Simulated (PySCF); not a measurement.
Intended: CH, charge +1, singlet, at a GFN2-xTB geometry (a state made from the parent by changing its charge), CCSD/aug-cc-pVDZ (PySCF).

PySCF was given this input:
```python
from pyscf import gto, scf, cc

mol = gto.Mole()
mol.atom = '''
    C    -0.000000   -0.000000   -0.171477
    H     0.000000    0.000000    1.028862
'''
mol.basis = 'aug-cc-pvdz'
mol.charge = 1
mol.spin = 0
mol.verbose = 4
mol.unit = 'Bohr'
mol.build()

mf = scf.RHF(mol)
mf.kernel()

mycc = cc.CCSD(mf)
mycc.kernel()
print('E(CCSD) = %.10f' % mycc.e_tot)
mf.analyze()
```

It wrote (shortened):

```
PySCF version 2.14.0

[INPUT] verbose = 4
[INPUT] num. atoms = 2
[INPUT] num. electrons = 6
[INPUT] charge = 1
[INPUT] spin (= nelec alpha-beta = 2S) = 0
[INPUT] symmetry False subgroup None
[INPUT] Mole.unit = Bohr
[INPUT] Symbol           X                Y                Z      unit          X                Y                Z       unit  Magmom
[...]
nuclear repulsion = 4.99858789891856
number of shells = 13
number of NR pGTOs = 46
number of NR cGTOs = 32
basis = aug-cc-pvdz
ecp = {}

******** <class 'pyscf.scf.hf.RHF'> ********
method = RHF
initial guess = minao
damping factor = 0
level_shift factor = 0
DIIS = <class 'pyscf.scf.diis.CDIIS'>
diis_start_cycle = 1
diis_space = 8
diis_damp = 0
SCF conv_tol = 1e-09
SCF conv_tol_grad = None
SCF max_cycles = 50
direct_scf = True
direct_scf_tol = 1e-13
Set gradient conv threshold to 3.16228e-05
Initial guess from minao.
init E= -38.0684632553623
[...]
cycle= 1 E= -37.4071964764132  delta_E= 0.661  |g|= 0.446  |ddm|= 3.49
[...]
cycle= 2 E= -37.4776733847527  delta_E= -0.0705  |g|= 0.0532  |ddm|= 0.764
[...]
cycle= 3 E= -37.4788661425873  delta_E= -0.00119  |g|= 0.00981  |ddm|= 0.224
[...]
cycle= 4 E= -37.4789158986179  delta_E= -4.98e-05  |g|= 0.00121  |ddm|= 0.0432
[...]
cycle= 5 E= -37.4789167900853  delta_E= -8.91e-07  |g|= 0.000142  |ddm|= 0.00387
[...]
cycle= 6 E= -37.4789168036585  delta_E= -1.36e-08  |g|= 1.13e-05  |ddm|= 0.00124
[...]
cycle= 7 E= -37.4789168037371  delta_E= -7.85e-11  |g|= 1.2e-06  |ddm|= 0.000133
[...]
Extra cycle  E= -37.4789168037377  delta_E= -6.61e-13  |g|= 3.54e-07  |ddm|= 7.69e-06
converged SCF energy = -37.4789168037377

******** <class 'pyscf.cc.ccsd.CCSD'> ********
CC2 = 0
CCSD nocc = 3, nmo = 32
max_cycle = 50
direct = 0
conv_tol = 1e-07
conv_tol_normt = 1e-05
diis_space = 6
diis_start_cycle = 0
diis_start_energy_diff = 1e+09
Init t2, MP2 energy = -37.5441686538704  E_corr(MP2) -0.0652518501326186
Init E_corr(CCSD) = -0.0652518501326623
cycle = 1  E_corr(CCSD) = -0.0816344729382349  dE = -0.0163826228  norm(t1,t2) = 0.0526684
cycle = 2  E_corr(CCSD) = -0.0875711669770718  dE = -0.00593669404  norm(t1,t2) = 0.0313662
cycle = 3  E_corr(CCSD) = -0.0948465751913832  dE = -0.00727540821  norm(t1,t2) = 0.020374
cycle = 4  E_corr(CCSD) = -0.0942779376812912  dE = 0.00056863751  norm(t1,t2) = 0.00416099
cycle = 5  E_corr(CCSD) = -0.0944929880562854  dE = -0.000215050375  norm(t1,t2) = 0.00120059
cycle = 6  E_corr(CCSD) = -0.0944196471779886  dE = 7.33408783e-05  norm(t1,t2) = 0.000292336
cycle = 7  E_corr(CCSD) = -0.0944222336199646  dE = -2.58644198e-06  norm(t1,t2) = 6.97553e-05
cycle = 8  E_corr(CCSD) = -0.0944285629933577  dE = -6.32937339e-06  norm(t1,t2) = 2.05749e-05
cycle = 9  E_corr(CCSD) = -0.0944283203757204  dE = 2.42617637e-07  norm(t1,t2) = 2.26712e-06
cycle = 10  E_corr(CCSD) = -0.094428228470889  dE = 9.19048314e-08  norm(t1,t2) = 7.05419e-07
CCSD converged
E(CCSD) = -37.57334503220864  E_corr = -0.09442822847088904
E(CCSD) = -37.5733450322
**** SCF Summaries ****
Total Energy =                         -37.478916803737746
Nuclear Repulsion Energy =               4.998587898918555
One-electron Energy =                  -56.362844640877299
Two-electron Energy =                   13.885339938220996
Two-electron Coulomb Energy =           19.224943942776715
DFT Exchange-Correlation Energy =       -5.339604004555719
HOMO-LUMO gap [eV] =                    15.350769990318536
**** MO energy ****
[...]
 ** Mulliken pop on meta-lowdin orthogonal AOs  **
 ** Mulliken pop  **
[...]
 ** Mulliken atomic charges  **
charge of    0C =      0.80598
charge of    1H =      0.19402

WARN: System has nonzero charge 1; the dipole moment is origin-dependent.
Location of origin: [0. 0. 0.]

Dipole moment(X, Y, Z, Debye): -0.00000, -0.00000,  1.60514
```

Question: Why isn't this the intended calculation, and what should change?

Answer: unit='Bohr' was typed over coordinates in ångström. The run ends without an error, but with the wrong result: -37.57335 Eh against -38.00239 Eh for the correct input (269.2 kcal/mol). Signs: nuclear repulsion 5.00 Eh in place of 2.65 Eh. Mend: drop the unit.
```diff
 mol.spin = 0
-mol.unit = 'Bohr'
 mol.build()
```
